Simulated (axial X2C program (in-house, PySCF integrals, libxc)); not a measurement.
## Working with the constants of FrP⁺

A bond curve at the CCSD(T) level, two-component, was computed with an in-house all-electron X2C program for linear molecules (integrals from PySCF) (basis Fr dyall-cv3z [16s18p12d6f1g], P dyall-v3z [8s7p2d1f] (cores contracted in-house)) for the state Ω = 3/2 (⟨Sz⟩ = 1.50, ⟨Lz⟩ = 0.00 at HF). Its fit gives Re = 3.9775 Å, ωe = 54.7 cm⁻¹, ωexe = 1.02 cm⁻¹ and αe = 6.763e-04 cm⁻¹; the masses are 223.0197 and 30.9738 u. Two-component means X2C with spin–orbit coupling and atomic mean-field Coulomb and Gaunt terms.

Correlated methods: 13 electrons correlated (number of frozen shells: Fr 5 s, 4 p, 3 d, 1 f; P 2 s, 1 p), 267 virtual spin orbitals or spinors in MP2, 90 natural virtuals in coupled cluster.

(1) Find the reduced mass, Be and the force constant.

(2) A Morse curve ties αe to the other constants (Pekeris). How well does that hold?

(3) Where do the fundamental and the first overtone lie?

(4) Estimate the centrifugal constant by the Kratzer relation.

Occupations by symmetry block were frozen at the best pattern of an incomplete PBE0 search. CCSD and (T) use frozen natural virtuals with an MP2 correction for the truncation; (T) itself is uncorrected, so its De runs slightly low. With several unpaired electrons one determinant need not be a pure state. This is the top spin component of a Σ state; components of lower Ω are not single determinants and can lie lower. The bond is weak, and without diffuse functions and with truncated virtuals even CCSD(T) can be tens of per cent off in De.

Results:

(1) From the CCSD(T) values: μ = 27.1966 u. Be = 16.8576/(μ Re²) = 0.03918 cm⁻¹. k = 5.8918×10⁻⁷ μ ωe² = 0.0479 mdyn/Å.

(2) αe(Morse) = 6Be²/ωe × (√(ωexe/Be) − 1) = 6.907e-04 cm⁻¹; the CCSD(T) curve gives 6.763e-04 cm⁻¹, a ratio of 1.02.

(3) ν(1←0) = ωe − 2ωexe = 52.7 cm⁻¹; ν(2←0) = 2ωe − 6ωexe = 103.3 cm⁻¹.

(4) D = 4Be³/ωe² = 8.04e-08 cm⁻¹.

The calculation behind this (2 atoms in its input) took 51 s (wall time) on one thread of Arm Neoverse V1. The host was shared with other jobs.
